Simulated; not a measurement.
Input (B2PLYP/def2-TZVPD):

Input:
```yaml
crystal:
  periodic: [false, false, false]
  atoms:
    - {symbol: Bi, position_ang: [-0.25936826, -0.14047736, 0.35475257]}
    - {symbol: Cl, position_ang: [-0.27877501, 1.98066989, -0.88423080]}
    - {symbol: Cl, position_ang: [1.54510241, -1.29480986, -0.84779644]}
basis:
  gaussian:
    orbitals: def2-TZVPD
hamiltonian:
  xc: {name: B2PLYP}
total_charge: 1
magnetization: {spin_polarized: false}
correlation: {electrons: outside_noble_gas}
```

End of the output:

```
integrals: 0.16 GiB planned
1060 factors; integrals over basis functions are off by at most 7.5e-4 eV
mean field: 0.65 GiB planned
mean field evaluation 1: about -30854.3063 eV, gradient 4.4e1 eV
mean field evaluation 2: about -30854.3725 eV, gradient 4.4e1 eV
mean field evaluation 4: about -30860.3243 eV, gradient 4.9e0 eV
mean field evaluation 8: about -30860.3910 eV, gradient 7.5e-1 eV
mean field evaluation 16: about -30860.3926 eV, gradient 1.8e-4 eV
mean field -30860.39263161 eV, -1134.0985112861 hartree, gradient 2.2e-6 eV, S^2 0.000000; 0 other end points of the search recorded, 0 dependent functions left out
19 core orbitals not correlated
reference -30860.39280133 eV, -1134.0985175233 hartree; 9, 9 occupied and 120, 120 virtual orbitals, 1060 factors
second order -15.81637634 eV of doubles, -0.00000000 eV of singles
Total energy: -30864.66322294 eV, -1134.2554526229 hartree
```
